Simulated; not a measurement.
Reactions of `C[CH2][AlH][CH3]`.

Isolated molecules relaxed with PBE0-D4/def2-TZVP; ΔE leaves out vibrations. CCSD(T)/CBS is the MP2 limit (def2-TZVPP, def2-QZVPP) plus CCSD(T) − MP2 in def2-TZVPP, frozen cores. This one scheme is used for every species. Functionals use def2-TZVPP. def2 core potentials past Kr. For Br, Ge, Sb, Te outer-core shells are correlated without core-valence functions, which leaves a few kJ/mol of doubt a bond. Scalar relativity is left out up to krypton. Each species was taken in one conformer, which may not be the lowest. Close contacts that the SMILES don't draw, and that count in the energies: Te···Al 2.86 Å in `[CH3][AlH][CH2][TeH]`.

| reaction | PBE0-D4 (kcal/mol) | CCSD/CBS(def2) (kcal/mol) | HF/CBS(def2) (kcal/mol) | ωB97X-V (kcal/mol) | CCSD(T)/CBS(def2) (kcal/mol) |
| --- | --- | --- | --- | --- | --- |
| `C[CH2][AlH][CH3]` + `[SiH3][SbH2]` → `[CH3][AlH][SiH2][SbH2]` + ethane | -13.7 | -9.9 | -3.5 | -9.2 | -11.3 |
| `C[CH2][AlH][CH3]` + `[BH2][AlH][O][SiH2]C` → `[BH2][AlH][AlH][CH3]` + `CCO[SiH2]C` | 48.5 | 54.3 | 54.9 | 52.0 | 53.8 |
| `C[CH2][AlH][CH3]` + `Br[SiH]1[NH][AlH]1` → `C[CH2][AlH][Br]` + `C[SiH]1[NH][AlH]1` | -15.3 | -16.1 | -17.5 | -15.8 | -15.9 |
| `C[CH2][AlH][CH3]` + H₂S → `[CH3][AlH][SH]` + ethane | -34.0 | -33.9 | -35.9 | -33.5 | -33.8 |
| `C[CH2][AlH][CH3]` + `[SiH3]S` → `[CH3][AlH][SiH2]S` + ethane | -7.3 | -5.1 | -4.8 | -5.1 | -5.1 |
| `C[CH2][AlH][CH3]` + `C=C(O)Cl` → `C=C(Cl)OCC` + `[CH3][AlH2]` | 13.8 | 13.3 | 9.8 | 11.9 | 13.2 |
| `C[CH2][AlH][CH3]` + `O[SiH2][SiH3]` → `[CH3][AlH][O][SiH2][SiH3]` + ethane | -42.8 | -45.1 | -48.8 | -44.4 | -44.7 |
| `C[CH2][AlH][CH3]` + `NB(F)S` → `CSB(N)F` + `C[CH2][AlH2]` | 13.2 | 13.3 | 11.7 | 12.6 | 13.3 |
| `C[CH2][AlH][CH3]` + H₂Te → `[CH3][AlH][CH2][TeH]` + CH₄ | -13.7 | -14.1 | -8.2 | -11.6 | -15.6 |
| `C[CH2][AlH][CH3]` + `[SH][GeH3]` → `[CH3][AlH][S][GeH3]` + ethane | -35.3 | -35.4 | -35.7 | -34.6 | -35.6 |

Largest T1 diagnostic: 0.014, for `[CH3][AlH][SiH2][SbH2]`.

Wall-clock times of runs on species here (3 to 15 atoms): PBE0-D4/def2-TZVPP single point (27 runs), 0.25 to 7 s each on 2 to 4 threads, plus one NVIDIA H100 GPU for 2 of the runs; PBE0-D4/def2-TZVP vibrational analysis (19 runs), 1.5 s to 3.7 min each on 2 to 4 threads. They ran on various AMD EPYC, Arm Neoverse and Intel Xeon processors (where recorded). Some hosts and some GPUs were shared, so the times are rough. The program was a development build.
